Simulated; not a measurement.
F2GeH2O (`[OH][GeH]([F])[F]`). The species carries charge 0 and has multiplicity 1.

Z-matrix (Å, degrees):
```
Ge
F 1 1.720
F 1 1.720 2 103.5
O 1 1.742 2 109.3 3 -116.4
H 1 1.516 2 111.5 3 120.0
H 4 0.961 1 114.0 2 56.4
```

**Question.** List the harmonic frequencies (cm⁻¹, unscaled) at PBE0-D4/def2-TZVP. (Best estimate.)

**Answer.** The program gave: 156, 238, 269, 272, 700, 707, 726, 738, 772, 929, 2272, 3885.

**Question.** Is this a minimum?

**Answer.** Yes, all 12 modes are real.

**Question.** Give the ideal-gas thermochemistry at 298.15 K and 1 bar (rigid rotor, harmonic oscillator; point group Cs, symmetry number 1).

**Answer.** Zero-point energy 69.8 kJ/mol; H(298) − E = 86.5 kJ/mol; entropy 313.9 J/(mol·K), of which translation 169.4, rotation 106.4, vibration 38.1; G(298) − E = -7.1 kJ/mol.

**Question.** Rotational constants (cm⁻¹)?

**Answer.** 0.1945, 0.1873, 0.1187.

Wall-clock times of runs on this molecule (6 atoms): PBE0-D4/def2-TZVP relaxation, 33 s; PBE0-D4/def2-TZVP vibrational analysis, 73 s. They ran on 2 threads of AMD EPYC 7R13. The hosts were shared, so the times are rough. The program was a development build.
